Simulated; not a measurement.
Results of a calculation; reference values are marked as such.
Species: the thorium ion Th3+. Configuration: [Rn] 5f1 (the NIST ground configuration). Code: a radial shooting solver on a logarithmic mesh with Libxc functionals. Model: scalar-relativistic Kohn-Sham, AM05, spin-unpolarised, spherical densities, finite nucleus; Fermi nuclear charge, rms radius 5.7848 fm.

Local quantities along the radius. ELF = 1/(1 + alpha^2) is the electron localisation function; alpha = (tau - tau_W)/tau_unif compares the Pauli kinetic energy density with that of the uniform gas. tau is taken from the large components.

r (bohr),ELF,alpha
0.000747,1.000,0.01931
0.0008626,1.000,0.02024
0.001004,1.000,0.02143
0.00116,0.999,0.02279
0.001339,0.999,0.02446
0.001559,0.999,0.02662
0.001801,0.999,0.02917
0.002096,0.999,0.03256
0.002421,0.999,0.03665
0.002796,0.998,0.04191
0.003255,0.998,0.04921
0.003759,0.997,0.05848
0.004377,0.995,0.07189
0.005054,0.992,0.08968
0.005837,0.987,0.1150
0.006795,0.977,0.1543
0.007848,0.958,0.2103
0.009136,0.917,0.3008
0.01055,0.843,0.4321
0.01219,0.719,0.6249
0.01419,0.552,0.9005
0.01638,0.415,1.188
0.01907,0.341,1.390
0.02203,0.349,1.366
0.02544,0.429,1.155
0.02961,0.561,0.8837
0.0342,0.675,0.6932
0.03982,0.738,0.5957
0.04598,0.732,0.6053
0.0531,0.652,0.7310
0.06182,0.496,1.008
0.0714,0.372,1.299
0.08245,0.362,1.327
0.09599,0.484,1.033
0.1109,0.633,0.7609
0.1291,0.707,0.6441
0.149,0.656,0.7241
0.1721,0.474,1.053
0.2004,0.309,1.495
0.2314,0.359,1.337
0.2694,0.571,0.8666
0.3111,0.702,0.6516
0.3593,0.703,0.6496
0.4183,0.571,0.8663
0.4831,0.378,1.283
0.5624,0.324,1.445
0.6495,0.478,1.045
0.7501,0.636,0.7569
0.8733,0.630,0.7660
1.009,0.499,1.003
1.174,0.371,1.302
1.356,0.391,1.249
1.566,0.538,0.9262
1.823,0.678,0.6884
2.105,0.701,0.6531
2.451,0.598,0.8197
2.831,0.375,1.291
3.269,0.136,2.526
3.806,0.023,6.564
4.395,0.002,20.75
5.117,0.000,87.85
5.909,0.000,387.8

On this mesh the ELF has minima near r = 0.019, 0.082, 0.20, 0.56, 1.2 bohr, which separate the shells, and maxima near 0.040 (0.74), 0.13 (0.71), 0.36 (0.70), 0.75 (0.64), 2.1 (0.70).

Self-consistent cycle (total energy in hartree, residual of the potential): 1: -26396.67807, 2e+01; 2: -26415.71129, 1e+01; 3: -26419.77728, 1e+00; 4: -26419.42551, 5e-01; 5: -26419.45664, 1e-01; 6: -26419.46329, 2e-02; 7: -26419.46356, 6e-03; 8: -26419.46355, 1e-03; 9: -26419.46356, 9e-06; 10: -26419.46356, 2e-06; 11: -26419.46356, 5e-06; 12: -26419.46356, 6e-08; 13: -26419.46356, 2e-08; 14: -26419.46356, 9e-10.

Timing: the calculation behind this took 0.23 s of wall time on one thread (processor not recorded).
